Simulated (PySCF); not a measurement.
A side-by-side comparison of computed properties.

First species: C3F6PS2 (charge -1).
SMILES: `FC(F)(F)P(C(=S)[S-])C(F)(F)F`

Second species: CH11NSi3.
SMILES: `N[SiH2][SiH2]C[SiH3]`

Levels: wB97X-D/def2-SVPD for HOMO energy, LUMO energy, HOMO–LUMO gap, static isotropic polarisability and electronic spatial extent ⟨r²⟩ about the centre of nuclear charge; TDDFT wB97X-D/def2-SVPD for lowest singlet excitation; TDA wB97X-D/def2-SVPD for lowest triplet excitation (Tamm–Dancoff); PBE0-D3(BJ)/def2-SVP for rotational constant A and rotational constant C. Geometries: PBE0-D3(BJ)/def2-SVP. Each structure is a single optimised conformer of the isolated species, non-relativistic unless stated. Electronic properties by PySCF.

Dipoles, sizes and rotational constants follow the conformer. The torsions of the flexible species, by atom-mapped SMILES:
- `[F:1][C:2]([F:3])([F:4])[P:5]([C:6](=[S:7])[S-:8])[C:9]([F:10])([F:11])[F:12]`: F1–C2–P5–C6 53°, C2–P5–C6–S7 20°, C2–P5–C9–F10 -164°
- `[NH2:1][SiH2:2][SiH2:3][CH2:4][SiH3:5]`: N1–Si2–Si3–C4 -49°, Si2–Si3–C4–Si5 -178°, H–N1–Si2–Si3 -168°, H–N1–Si2–Si3 54°

Values for the first species:

| Property | Result |
| --- | --- |
| HOMO energy | -4.01 eV |
| LUMO energy | 3.49 eV |
| HOMO–LUMO gap | 7.50 eV |
| Lowest singlet excitation | 2.57 eV |
| Lowest triplet excitation (Tamm–Dancoff) | 2.26 eV |
| Static isotropic polarisability | 125.0 au |
| Electronic spatial extent ⟨r²⟩ about the centre of nuclear charge | 2529 bohr² |
| Rotational constant A | 0.743 GHz |
| Rotational constant C | 0.422 GHz |

Q: Estimate the same properties for the second species, and the change in each.

A: 
```csv
property,first,second,second less first
HOMO energy,-4.01 eV,-9.11 eV,-5.10 eV
LUMO energy,3.49 eV,1.35 eV,-2.14 eV
HOMO–LUMO gap,7.50 eV,10.46 eV,+2.96 eV
lowest singlet excitation,2.57 eV,5.98 eV,+3.41 eV
lowest triplet excitation (Tamm–Dancoff),2.26 eV,5.59 eV,+3.33 eV
static isotropic polarisability,125.0 au,107.6 au,-17.4 au
electronic spatial extent ⟨r²⟩ about the centre of nuclear charge,2529 bohr²,1468 bohr²,-1061 bohr²
rotational constant A,0.743 GHz,5.631 GHz,+4.888 GHz
rotational constant C,0.422 GHz,0.800 GHz,+0.378 GHz
```

On the first: 2 of the 10 computed singlets lie in the visible range (750 to 380 nm, 1.65 to 3.26 eV), with an oscillator strength of 0.001 in sum. The vertical singlet–triplet gap S1 − T1 is 0.31 eV (TDDFT singlet less Tamm–Dancoff triplet; S1: HOMO→LUMO, weight 0.98; T1: HOMO−1→LUMO, weight 0.61). The geometry's basis has no diffuse functions, a weakness for an anion.

On the second: No computed singlet falls in the visible range (750 to 380 nm, 1.65 to 3.26 eV); S1 lies 2.72 eV above its blue end. In wavenumbers S1 is 48300 cm⁻¹ (1 eV = 8065.54 cm⁻¹).

Wall-clock times with 12 to 16 atoms in the input: TDDFT wB97X-D/def2-SVPD (2 runs), 87 s to 2 min each; PBE0-D3(BJ)/def2-SVP geometry optimisation (2 runs), 1.9 to 4.7 min each. They ran on one thread of Intel Xeon Platinum 8375C (where recorded). The times give a sense of scale, and aren't a controlled comparison. Some hosts were shared with other jobs, which can slow a run.
